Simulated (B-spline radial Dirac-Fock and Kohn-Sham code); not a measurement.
# Total and shell-resolved photoionisation of Pa⁴⁺

System: the Pa⁴⁺ ion in the configuration [Rn] 5f1.

Method: independent-particle photoionisation in a Dirac-Hartree-Slater potential with a Latter tail, all multipoles, thresholds from Dirac-Fock ΔSCF. Computed with a radial atomic solver.

Computed thresholds (eV): K 112639.2, L1 21160.2, L2 20359.1, L3 16776.5, M1 5418.5, M2 5057.4, M3 4227.0, M4 3656.7, M5 3489.6, N1 1438.0, N2 1275.4, N3 1058.2, N4 797.8, N5 757.8, N6 413.7, N7 403.7, O1 358.4, O2 293.6, O3 243.5, O4 145.2, O5 137.7, O6 43.16, O7 42.46, P1 90.25, P2 68.71, P3 59.14.

```tsv
photon energy (eV)	total (b)	K (%)	L (%)	M (%)	N (%)	O (%)	P (%)
77.1	2.558e+06	–	–	–	–	56.9	43.1
113	813400	–	–	–	–	41.9	58.1
204	650000	–	–	–	–	75.7	24.3
213	563900	–	–	–	–	73.9	26.1
284	590700	–	–	–	–	83.7	16.3
426	1.846e+06	–	–	–	69.7	27.2	3.1
492	4.188e+06	–	–	–	87.9	11.0	1.1
641	4.090e+06	–	–	–	90.0	9.2	0.8
1060	2.397e+06	–	–	–	90.5	8.8	0.7
1300	1.662e+06	–	–	–	89.8	9.5	0.7
2100	635400	–	–	–	87.7	11.4	0.9
2760	347900	–	–	–	86.3	12.6	1.1
7760	125300	–	–	76.0	19.7	3.9	0.5
7900	119800	–	–	75.9	19.7	3.9	0.5
10400	59870	–	–	75.8	19.6	4.1	0.5
15200	22550	–	–	75.4	19.7	4.3	0.6
22300	31930	–	74.0	19.5	5.1	1.2	0.2
29500	15620	–	74.6	19.0	5.0	1.2	0.2
29900	15080	–	74.6	19.0	5.0	1.2	0.2
30800	13960	–	74.7	19.0	5.0	1.2	0.2
79200	1134	–	75.4	18.3	4.9	1.2	0.2
108000	489.6	–	75.5	18.3	4.9	1.2	0.2
115000	1761	76.5	17.7	4.3	1.1	0.3	0.1
```

Run: 8.7 s of CPU time on 1 thread of Intel(R) Xeon(R) Platinum 8488C (shared host), peak memory 0.49 GiB.
